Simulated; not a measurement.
Someone proposes this structure and relaxes it. TiF3Cl, start shape: square planar, trans Cl/F, F/F.

```xyz
5

Ti    -0.0885     0.0000     0.0000
Cl     2.4887     0.0000     0.0000
F     -0.0885     2.1346     0.0000
F     -2.2231     0.0000     0.0000
F     -0.0885    -2.1346     0.0000
```
Charge 0, spin multiplicity 1.

Question: Where does a relaxation with PBE0-D3(BJ)/def2-TZVP, restricted as run take it?

Answer: After 7 energy evaluations the energy has fallen by 424.0 kJ/mol and the intended bonds are there, in a shape that is square planar, trans Cl/F, F/F. The end point (C2v): first-order saddle, 190i cm⁻¹. The lowest imaginary mode moves mainly F3, F5, F4. The symmetry of the start probably held the run here.
Followed downhill from there, the structure relaxes by a further 234.2 kJ/mol and now the bonds are those of the previous point, in a shape that is tetrahedral (now against before: Cl–Ti 2.18 against 2.24 Å; sorted bond angles differing by up to 70°). The end point (C3v): minimum.

Final distances Ti1–Cl2 2.175 Å, Ti1–F3 1.736 Å, Ti1–F4 1.736 Å, Ti1–F5 1.736 Å; angles at Ti1 109, 109, 109, 110, 110, 110°.

Bonds are judged by distance (1.2 times the sum of covalent radii, 1.32 for bridging hydrogen, 1.5 where pieces are held stiffly; atoms across a flat four-ring of two O, N, S or halogen bridges, and doubly bridged s-block atoms, are not joined).
